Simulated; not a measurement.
Two isomers of C4H8Ge: A = `C=C=C[CH2][GeH3]`, B = `C=[CH][GeH]1[CH2][CH2]1`.

Calculated with an electronic-structure code (gas phase, PBE0-D4/def2-TZVP geometries, no zero-point term in ΔE). CBS: MP2 limit from def2 TZ/QZ plus the TZ coupled-cluster correction, frozen cores. DFT in def2-TZVPP. B3LYP here is the variant with VWN-RPA as its local correlation; programs differ in this. For Ge outer-core shells are correlated without core-valence functions, which leaves a few kJ/mol of doubt a bond. Scalar relativity is left out up to krypton. Each species was taken in one conformer, which may not be the lowest.

(1) Which isomer does CCSD(T)/CBS put lower? Give the gap. (Estimate.)

(2) Give E(B) − E(A) in kJ/mol with CCSD/def2-TZVPP, B2PLYP, HF/def2-TZVPP, CCSD(T)/def2-TZVPP, MP2/def2-TZVPP, PBE0-D4, B3LYP-D4. (An estimate is asked.)

Largest T1 diagnostic: 0.012.

## Answers

(1) The calculation gave: B, by 12.7 kJ/mol.

(2) The program gave: CCSD/def2-TZVPP -4.9, B2PLYP 3.2, HF/def2-TZVPP 26.6, CCSD(T)/def2-TZVPP -8.3, MP2/def2-TZVPP -19.7, PBE0-D4 -5.1, B3LYP-D4 13.0. The order is the other way round with B2PLYP, HF/def2-TZVPP, B3LYP-D4.

In def2-TZVPP, CCSD(T) changes the Hartree–Fock value by −34.9 kJ/mol (the triples alone add −3.4 kJ/mol) and MP2 changes it by −46.4 kJ/mol. From PBE to PBE0 (25 % exact exchange), in def2-TZVPP and without D4, E(B) − E(A) moves by −4.5 kJ/mol.

Wall times of runs on species here (13 atoms): PBE0-D4/def2-TZVPP single point (2 runs), 2 to 2.3 s each; B3LYP-D4/def2-TZVPP single point (2 runs), 2.5 to 2.9 s each; CCSD(T)/def2-TZVPP single point (2 runs), 5.5 to 6 s each; PBE0-D4/def2-TZVP relaxation (2 runs), 25 to 50 s each. They ran on one NVIDIA H100 GPU, with 2 threads of AMD EPYC 7R13. The hosts and some GPUs were shared with other jobs. The program was a development build.
